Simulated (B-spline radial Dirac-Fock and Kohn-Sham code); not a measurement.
**Np⁸⁹⁺: scattering cross sections and density moments**

System: Np⁸⁹⁺, [He] 2s2.

Level of theory: relativistic Hartree-Fock (Dirac-Fock) wave functions, averaged over the configuration; a radial B-spline solver.

- Sum of ⟨r⟩: 0.1340 bohr
- Sum of ⟨r²⟩: 0.007437 bohr²
- Sum of ⟨1/r⟩: 316.32 per bohr
- Langevin diamagnetic susceptibility: -0.00589 × 10⁻⁶ cm³/mol
- Lamb shielding (α²/3)Σ⟨1/r⟩: 5615 ppm

Coherent scattering is the Thomson cross section weighted by f₀², without anomalous dispersion; incoherent scattering is Klein-Nishina weighted by S. The Lamb formula is the non-relativistic shielding expression. Electron correlation is left out. A dash stands where the photon energy is too low for the approximation behind that column; near and below the binding energies the other columns are rough too.

```tsv
hν (keV)	coherent (b)	incoherent (b)	incoherent per electron (b)
1	10.64	–	–
5	10.62	–	–
8.0478	10.58	–	–
10	10.55	–	–
30	9.854	–	–
50	8.712	–	–
100	5.783	–	–
500	0.9498	0.8979	0.224
```

Values without a named source are computed, but for edge energies of neutral atoms, which are taken from tables.
